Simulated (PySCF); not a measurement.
Several molecules and their computed UV-vis stick spectra, shuffled. Level of theory: PySCF 2.14.0, density-fitted response routines, TDDFT CAM-B3LYP/def2-SVPD, vertical, gas phase, core orbitals frozen in the response. Geometries: GFN2-xTB; one conformer of each isolated species. Triplets are in the Tamm–Dancoff approximation.

A. `C#C[SiH2]C[SiH3]`
B. `[H]/N=C\[SiH2]NC=O`
C. `CO[SiH]1O[SiH2][SiH2]O1`

Lowest singlet levels (six at most, fewer where fewer were computed) with oscillator strengths:

1. 202 nm (f 0.025); 179 nm (f 0.000); 174 nm (f 0.001); 169 nm (f 0.051); 162 nm (f 0.164); 159 nm (f 0.002); T1 5.48 eV
2. 202 nm (f 0.000); 194 nm (f 0.002); 194 nm (f 0.003); 159 nm (f 0.141); 156 nm (f 0.011); 156 nm (f 0.018); T1 5.08 eV
3. 311 nm (f 0.000); 219 nm (f 0.001); 198 nm (f 0.032); 188 nm (f 0.004); 178 nm (f 0.002); 177 nm (f 0.010); T1 3.20 eV

Question: Which spectrum belongs to which structure?

Answer: 1 = C, 2 = A, 3 = B.
- A: S1 at 6.14 eV, HOMO→LUMO+1 (32%), HOMO-1→LUMO (29%); Löwdin shares by element: HOMO carbon 77%, silicon 8% or more; LUMO silicon 31%, carbon 26% or more (atoms not listed hold the other 42%); HOMO -9.50 and LUMO 0.80 eV.
- B: S1 at 3.99 eV, HOMO→LUMO (90%); Löwdin shares by element: HOMO nitrogen 48% or more, carbon 18% or more, silicon 9%, hydrogen 6% or more (atoms not listed hold the other 19%); LUMO carbon 28% or more, nitrogen 27% or more, silicon 21%, hydrogen 5% or more (atoms not listed hold the other 19%); HOMO -8.25 and LUMO 0.01 eV.
- C: S1 at 6.14 eV, HOMO→LUMO (95%); Löwdin shares by element: HOMO silicon 54% or more, oxygen 21% or more (atoms not listed hold the other 26%); LUMO silicon 63%, oxygen 6% or more (atoms not listed hold the other 30%); HOMO -9.47 and LUMO 0.16 eV.
A and C have S1 within 0.01 eV of each other; their strongest listed levels stand at 7.79 eV (f 0.141) and 7.66 eV (f 0.164).

Time and hardware: 3 timed runs behind this (TDDFT CAM-B3LYP/def2-SVPD; inputs of 12 to 15 atoms) took 29 s to 1.7 min of wall time each, on one thread of Arm Neoverse N1 or Intel Xeon Platinum 8488C. The hosts were shared with other jobs, which can slow a run.
